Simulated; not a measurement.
Cd, configuration [Ar] 3d10 4s2 4p4 4d10 5s2 5p2 (not the ground configuration). All-electron calculation, scalar-relativistic Kohn-Sham, PBEsol, spin-polarised, spherical densities, point nucleus; open shells are filled with parallel spins first (spin-orbit coupling, left out, can overturn this in heavy ions). Program: a radial shooting solver on a logarithmic mesh with Libxc functionals.

Unscreened Slater integrals over Kohn-Sham orbitals (eV). They are taken over the spin-up orbitals.

F0(5p,5p): 7.5788
F2(5p,5p): 3.9807
F0(5p,5s): 8.4868
G1(5p,5s): 5.3257
F0(5p,4d): 9.6963
F2(5p,4d): 2.3852
G1(5p,4d): 0.81608
G3(5p,4d): 0.69997
F0(5p,4p): 9.8576
F2(5p,4p): 1.8578
G0(5p,4p): 0.32892
G2(5p,4p): 0.41628
F0(5s,5s): 9.8941
F0(5s,4d): 12.207
G2(5s,4d): 1.6610
F0(5s,4p): 12.522
G1(5s,4p): 0.76812
F0(4d,4d): 21.183
F2(4d,4d): 10.620
F4(4d,4d): 6.9884
F0(4d,4p): 23.273
F2(4d,4p): 11.643
G1(4d,4p): 14.737
G3(4d,4p): 9.0634
F0(4p,4p): 26.085
F2(4p,4p): 13.695

Derived for the open shells (J is the average intra-shell exchange parameter used in DFT+U). 4p: J = F2/5 = 2.739 eV. 5p: J = F2/5 = 0.7961 eV.

Run time: the calculation behind this needed 0.21 s of wall time on one thread of Arm Neoverse V2. The host was shared with other jobs.
